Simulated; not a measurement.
`C=C(C)O[SiH3]` + `C=N` → `C=NC(=C)C` + `O[SiH3]`  (substitution at a C–O bond)

Program: an electronic-structure code. Geometries: PBE0-D4/def2-TZVP. ΔE: electronic, gas phase. CCSD(T)/CBS is the MP2 limit (def2-TZVPP, def2-QZVPP) plus CCSD(T) − MP2 in def2-TZVPP, frozen cores. This one scheme is used for every species. Functionals use def2-TZVPP. B3LYP here is the variant with VWN-RPA as its local correlation; programs differ in this. Each species was taken in one conformer, which may not be the lowest.

| level | ΔE (kJ/mol) |
| --- | --- |
| B3LYP-D4 | -29.2 |
| ωB97X-V | -28.1 |
| PBE0 | -33.8 |
| MP2/def2-TZVPP | -40.1 |
| SCS-MP2/def2-TZVPP | -35.4 |
| CCSD(T)/def2-TZVPP | -31.9 |
| SCS-MP2/def2-QZVPP | -36.6 |
| MP2/CBS(def2) | -42.0 |

Q: What does CCSD(T)/CBS give? (An estimate is asked.)

A: the program gave: -33.8 kJ/mol. The listed levels differ from it by 4.6, 5.7, 0.0, -6.3, -1.6, 1.9, -2.8, -8.2 kJ/mol.

Largest T1 diagnostic among the species: 0.012.

In def2-TZVPP, CCSD(T) changes the Hartree–Fock value by −5.7 kJ/mol (the triples alone add −1.4 kJ/mol) and MP2 changes it by −13.9 kJ/mol.

CCSD(T)/CBS has its own doubt, a few kJ/mol and more with outer-core shells, so smaller differences from it don't rank the levels.

Wall-clock times of runs on species here (5 to 13 atoms): PBE0-D4/def2-TZVPP single point (4 runs), 0.8 to 3.6 s each; CCSD(T)/def2-TZVPP single point (4 runs), 2.5 s to 2.1 min each. They ran on 2 to 4 threads of Arm Neoverse V2 or Intel Xeon Platinum 8488C (where recorded). Some hosts were shared with other jobs. The program was a development build.
